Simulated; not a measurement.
Neutral tennessine, 117 electrons, occupied as [Rn] 5f14 6d10 7s2 7p4 6f1 (a chosen configuration; the ground configuration is not known).

Method: scalar-relativistic Kohn-Sham, PBEsol, spin-polarised, spherical densities, point nucleus; open shells are filled with parallel spins first (spin-orbit coupling, left out, can overturn this in heavy ions); computed with a radial shooting solver on a logarithmic mesh with Libxc functionals.

Energy parts (hartree):
| part | energy |
|---|---|
| total | -53172.5149 |
| kinetic | 76167.1873 |
| electron-nucleus | -147058.7927 |
| Hartree | 18455.1433 |
| exchange-correlation | -736.0528 |

Orbitals (lengths in bohr, moments of r in powers of bohr):
orbital,occ.,eigenvalue (hartree),<r^4>,<1/r>,<r^2>
1s up,1,-8092.053,4.432e-08,222.5,0.0001161
1s down,1,-8092.052,4.432e-08,222.5,0.0001161
2s up,1,-1688.914,5.211e-06,52.06,0.001683
2s down,1,-1688.913,5.211e-06,52.06,0.001683
2p up,3,-1205.692,7.375e-06,33.36,0.001901
2p down,3,-1205.691,7.375e-06,33.36,0.001901
3s up,1,-457.5856,0.0001899,18.04,0.01114
3s down,1,-457.5851,0.0001899,18.04,0.01114
3p up,3,-329.9265,0.0003180,13.09,0.01424
3p down,3,-329.9259,0.0003180,13.09,0.01424
3d up,5,-263.2686,0.0002615,11.66,0.01229
3d down,5,-263.2681,0.0002615,11.66,0.01229
4s up,1,-134.2657,0.003538,7.780,0.04981
4s down,1,-134.2650,0.003538,7.780,0.04981
4p up,3,-93.22983,0.006346,5.982,0.06635
4p down,3,-93.22911,0.006346,5.982,0.06635
4d up,5,-67.93543,0.007757,5.320,0.07179
4d down,5,-67.93469,0.007757,5.320,0.07179
4f up,7,-45.34850,0.006847,4.942,0.06413
4f down,7,-45.34779,0.006846,4.943,0.06413
5s up,1,-36.99873,0.04936,3.685,0.1890
5s down,1,-36.99743,0.04935,3.685,0.1890
5p up,3,-23.21691,0.09772,2.891,0.2644
5p down,3,-23.21567,0.09771,2.891,0.2644
5d up,5,-13.83330,0.1624,2.477,0.3349
5d down,5,-13.83177,0.1624,2.477,0.3349
6s up,1,-7.96369,0.7533,1.719,0.7383
6s down,1,-7.96043,0.7533,1.719,0.7383
5f up,7,-5.37429,0.3255,2.066,0.4513
5f down,7,-5.37227,0.3254,2.066,0.4513
6p up,3,-4.01990,1.947,1.297,1.172
6p down,3,-4.01679,1.939,1.298,1.171
6d up,5,-1.38129,6.644,0.9602,2.071
6d down,5,-1.37143,6.425,0.9653,2.043
7s up,1,-1.17175,20.75,0.7048,3.785
7s down,1,-1.14225,20.04,0.7128,3.719
7p up,3,-0.44499,97.69,0.4684,8.032
7p down,1,-0.39818,103.6,0.4680,8.175
6f up,1,-0.01685,118500,0.06801,294.4

The highest occupied level is 6f up at -0.459 eV. The density falls to 0.001 e/bohr^3 at r = 4.50 bohr. Spin moment in Bohr magnetons: 3. Summed over all electrons, <r^2> = 377.3 bohr^2, which gives a Langevin (diamagnetic) susceptibility term of -299 x 10^-6 cm^3/mol.

Run time: the calculation behind this took 0.43 s of wall time on one thread (processor not recorded).
